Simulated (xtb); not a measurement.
The xtb input:
```
$ xtb mol.xyz --gfn 2 --chrg -1 --opt vtight --json

# file mol.xyz
6

C     -0.63943424    -0.03988577    -0.00499777
Se     0.87366921     1.22339359     0.00859429
Se     2.54259115    -0.30633711    -0.03347321
H     -0.70138178    -0.47483691     1.03549621
H     -1.56489348     0.54836283    -0.19082816
H     -0.53759171    -0.84780236    -0.71863151
```

### Question
What is the computed HOMO-LUMO gap (GFN2-xTB (xtb 6.7.1))?

### Answer
2.84 eV

### Question
Predict the total energy at the end of the optimisation from GFN2-xTB.

### Answer
-10.2990 Eh
